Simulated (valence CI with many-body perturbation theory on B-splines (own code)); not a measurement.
**Forbidden lines of Rn²¹⁺**

Calculated by relativistic CI+MBPT: five valence electrons over a frozen Dirac-Fock core [Kr] 4d10 4f14, radial functions for each j: 11 s, 11 p, 10 d, 8 f, 5 g, 2 h, with the one-electron correlation potential Σ1 (screened to all orders), the two-electron term Σ2, the three-electron term Σ3, Breit, model QED; selected single and double excitations, second order for the rest, scaled by the run's own slope (own B-spline code, finite nucleus).

No measured spectrum was set against this ion. As an estimate, levels hold to about 250 cm⁻¹ or 0.2 % of their energy and the worst to 1 %, as in measured heavy ions of charge 2 to 7; those with d or f electrons hold less well. The list stops below the first excitations out of the core.

Lines 1 to 12 of 12 in falling wavelength, among levels below 723570 cm⁻¹, chosen from the decays that carry over 1 % of a level's rate. Wavelengths and rates use the calculated energies, so an error of 1000 cm⁻¹ moves a line at 322.6 Å by 0.32 % and its rate by three times that or more. Electric multipoles are in the length gauge, E1 and E2 with the static RPA response of the core. S is in atomic units (e²a₀⁴ for E2 and M2, e²a₀⁶ for E3), for M1 in squared Bohr magnetons. Weak lines are less certain than strong ones. Lines between different terms over intervals too small for the method are left out, as are lines whose strength nearly cancels.

Levels are named by their leading jj configuration (3d3/2^4 stands for four electrons in 3d with j = 3/2), which in mixed levels can hold well under half, so a name can repeat and another be missing.

```
λ vac (Å)                       Upper                       Lower  Type   A (s⁻¹)  S (a.u.)
    322.6  (5s^2 5p1/2 5p3/2^2) J=3/2  (5s^2 5p1/2^2 5p3/2) J=3/2    M1  5.68e+05  2.83e+00
    322.6  (5s^2 5p1/2 5p3/2^2) J=3/2  (5s^2 5p1/2^2 5p3/2) J=3/2    E2  1.07e+04  1.34e-01
    317.9        (5s^2 5p3/2^3) J=3/2  (5s^2 5p1/2 5p3/2^2) J=1/2    M1  1.44e+05  6.86e-01
    317.9        (5s^2 5p3/2^3) J=3/2  (5s^2 5p1/2 5p3/2^2) J=1/2    E2  1.40e+04  1.62e-01
    300.3  (5s^2 5p1/2 5p3/2^2) J=5/2  (5s^2 5p1/2^2 5p3/2) J=3/2    M1  1.01e+05  6.06e-01
    300.3  (5s^2 5p1/2 5p3/2^2) J=5/2  (5s^2 5p1/2^2 5p3/2) J=3/2    E2  4.58e+04  5.99e-01
    290.9        (5s^2 5p3/2^3) J=3/2  (5s^2 5p1/2 5p3/2^2) J=5/2    M1  1.81e+05  6.61e-01
    290.9        (5s^2 5p3/2^3) J=3/2  (5s^2 5p1/2 5p3/2^2) J=5/2    E2  9.10e+04  6.77e-01
    276.0  (5s^2 5p1/2 5p3/2^2) J=1/2  (5s^2 5p1/2^2 5p3/2) J=3/2    M1  3.82e+05  5.95e-01
    276.0  (5s^2 5p1/2 5p3/2^2) J=1/2  (5s^2 5p1/2^2 5p3/2) J=3/2    E2  4.84e+04  1.38e-01
    272.6        (5s^2 5p3/2^3) J=3/2  (5s^2 5p1/2 5p3/2^2) J=3/2    M1  7.73e+05  2.32e+00
    272.6        (5s^2 5p3/2^3) J=3/2  (5s^2 5p1/2 5p3/2^2) J=3/2    E2  2.13e+04  1.15e-01
```

Cost: a run of the calculation behind this needed 2.3 min of wall time on one thread of Arm Neoverse V1. The host was shared with other jobs, which can slow a run.
